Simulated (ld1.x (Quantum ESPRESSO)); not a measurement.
## Scattering properties, ultrasoft potential for Rb

- Element: Rb
- Generator: ld1.x (Quantum ESPRESSO) 7.5
- Type: ultrasoft
- Functional: PBE
- Relativity: scalar-relativistic
- Frozen core: [Ar] 3d10 4s2
- Valence charge: 7
- Reference configuration: 4p6 4d0 5s0 5p0 (charge +1)
- Partial waves: 5s (bound, empty): rcut 4.20, rcutus 4.55 bohr; 5s channel at 0.3 Ry: rcut 4.20, rcutus 4.55 bohr; 4p (bound): rcut 3.30, rcutus 3.65 bohr; 5p (bound, empty): rcut 3.30, rcutus 3.65 bohr; 4d (bound, empty): rcut 4.10, rcutus 4.35 bohr; 4d channel at 0.75 Ry: rcut 4.10, rcutus 4.35 bohr
- Local potential: all-electron potential smoothed inside 3.10 bohr (lloc = -1)
- Core correction: none
- Augmentation charge: PSQ, inside the norm-conserving radii

The phase is arctan(r·u′/u) with u = r·R(r), unwrapped; energies in Ry, scanned from -4 to 5 Ry. A pole is an energy at which the radial function vanishes at the test radius. The pseudo phase is shifted by a multiple of π to meet the all-electron one at the reference energy, and phase errors are pseudo minus all-electron; the curves can meet again beyond the range given. Levels narrower than the energy grid can be missing from the lists of poles. Where the grid stepped over a known ghost or core level, its pole and its step of π were put in at the level’s energy. n/a: not evaluated, since a narrow level or a reset projector energy made the automatic matching unsafe.

| channel | radius (bohr) | reference energy (Ry) | poles, all-electron | poles, pseudo | unbroken range about the reference energy with phases within 0.05 rad | phase error 1 Ry above the reference energy (rad) |
| --- | --- | --- | --- | --- | --- | --- |
| s | 4.93 | -0.44 | -2.77, -0.07, 2.21 | -0.09, 3.57 | -2.8 to 0.6 | +0.028 |
| p | 4.93 | -0.26 | 0.37, 2.78 | 0.33, 2.02 | n/a | n/a |
| d | 4.93 | -0.28 | -0.12, 1.35, 3.91 | -0.12, 1.28, 2.89 | below 1.5 | -0.000 |

The ghost test of this file was not conclusive. Its overlap operator is not positive definite in a basis up to 400 Ry (lowest eigenvalue s -0.01), so the file is unfit for use: the generalised eigenproblem breaks down once the basis is large enough, and its test numbers describe a broken file.

Phases in the s channel:

```tsv
E (Ry)	all-electron	pseudo
-4.00	4.603	1.442
-3.76	4.599	1.445
-3.52	4.595	1.444
-3.28	4.589	1.440
-3.04	4.583	1.435
-2.80	4.574	1.428
-2.56	1.428	1.420
-2.32	1.418	1.410
-2.08	1.406	1.398
-1.84	1.390	1.382
-1.60	1.369	1.360
-1.36	1.338	1.328
-1.12	1.286	1.275
-0.88	1.175	1.162
-0.64	0.729	0.711
-0.40	-1.119	-1.119
-0.16	-1.516	-1.523
0.08	-1.643	-1.651
0.32	-1.741	-1.741
0.56	-1.884	-1.855
0.80	-2.309	-2.067
1.04	-3.873	-2.702
1.28	-4.420	-3.878
1.52	-4.568	-4.317
1.76	-4.638	-4.473
2.00	-4.683	-4.551
2.24	-4.717	-4.599
2.48	-4.748	-4.632
2.72	-4.780	-4.656
2.96	-4.821	-4.675
3.20	-4.882	-4.691
3.44	-5.010	-4.705
3.68	-5.511	-4.718
3.92	-7.198	-4.731
4.16	-7.596	-4.743
4.40	-7.707	-4.755
4.64	-7.761	-4.769
4.88	-7.794	-4.786
```

The run behind this took 3.8 s of wall time on one thread (processor not recorded).
